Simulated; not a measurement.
A set of 12 reactions (isomerisation), with CCSD(T)/CBS values in kJ/mol:

```tsv
reaction	ΔE
`O=CCOCF` → `C=C(O)OCF`	3.6
`C[C](F)(F)[GeH3]` → `FC[CH](F)[GeH3]`	41.4
`C[CH]1C=[N][GaH]1` → `[CH3][Ga]([CH3])[C]#N`	-171.5
`OC1=NC1` → `OC1=CN1`	159.5
`[SiH3]/N=C\[SiH2][SiH3]` → `N[Si@@H]1[SiH2][C@H]1[SiH3]`	-86.9
`O[SiH]1CCC1` → `CC1(O)C[SiH2]1`	244.0
`CC1=CN1` → `C=C=NC`	-168.5
`ClC1(Cl)CC1` → `C/C(Cl)=C\Cl`	-52.8
`Fc1cccs1` → `Fc1ccsc1`	-15.5
`C[Si]1(Cl)CN1` → `N=C([SiH3])CCl`	187.2
`CN([SiH2]O)[SiH2]Cl` → `CO[Si](N)([SiH3])Cl`	63.5
`C[SiH2]N[SiH](O)O` → `CO[SiH2]N[SiH2]O`	113.8
```

Isolated molecules relaxed with PBE0-D4/def2-TZVP; ΔE leaves out vibrations. CCSD(T)/CBS adds triple-zeta CCSD(T) − MP2 to the extrapolated MP2 energy (def2 sets, frozen cores). This one scheme is used for every species. Double bonds are as drawn, so ΔE can hold a change between cis and trans. DFT in def2-TZVPP. B3LYP here is the variant with VWN-RPA as its local correlation; programs differ in this. For Ga, Ge outer-core shells are correlated without core-valence functions, which leaves a few kJ/mol of doubt a bond. Scalar relativity is left out up to krypton. One conformer a species, not always the lowest.

Give the mean, mean absolute and largest difference (level minus CCSD(T)/CBS, kJ/mol) for: r2SCAN-D4, PBE0-D4, B3LYP-D4, ωB97M-V, r2SCAN, PBE0, B3LYP, HF/def2-TZVPP, SCS-MP2/def2-TZVPP, CCSD(T)/def2-TZVPP, HF/def2-QZVPP, MP2/def2-QZVPP, SCS-MP2/def2-QZVPP, MP2/CBS(def2). (Estimate.)

Computed: 
```tsv
level	mean	mean absolute	largest
r2SCAN-D4	-0.7	7.4	17.9
PBE0-D4	0.6	8.2	29.9
B3LYP-D4	-3.1	9.0	-24.5
ωB97M-V	0.9	3.6	7.7
r2SCAN	-0.7	7.4	17.3
PBE0	0.4	8.0	27.0
B3LYP	-3.6	8.8	25.5
HF/def2-TZVPP	-1.2	15.5	40.1
SCS-MP2/def2-TZVPP	1.1	6.4	-14.5
CCSD(T)/def2-TZVPP	-0.4	3.6	-8.3
HF/def2-QZVPP	-0.9	15.3	40.0
MP2/def2-QZVPP	2.4	7.0	-17.1
SCS-MP2/def2-QZVPP	1.4	4.7	-12.5
MP2/CBS(def2)	2.5	7.6	-20.6
```

The largest T1 diagnostic in the set is 0.014, for `[SiH3]/N=C\[SiH2][SiH3]` (customary mark 0.02).

CCSD(T)/CBS is a level of theory with its own doubt, and the functionals carry their triple-zeta basis error, so these figures describe this set and don't rank the functionals.

Wall times of runs on species here (7 to 15 atoms): PBE0-D4/def2-TZVPP single point (24 runs), 1.4 to 13 s each on 2 to 4 threads, plus one NVIDIA H100 GPU for 4 of the runs; B97M-V/def2-TZVPP single point (10 runs), 4.9 to 20 s each on 2 to 4 threads; CCSD(T)/def2-QZVPP single point, 25 s on one NVIDIA H100 GPU, with 2 threads; CCSD(T)/def2-TZVPP single point (24 runs), 4.8 s to 14 min each on 2 to 4 threads, plus one NVIDIA H100 GPU for 6 of the runs. They ran on various AMD EPYC, Arm Neoverse and Intel Xeon processors (where recorded). Some hosts and some GPUs were shared, and the program was a development build.
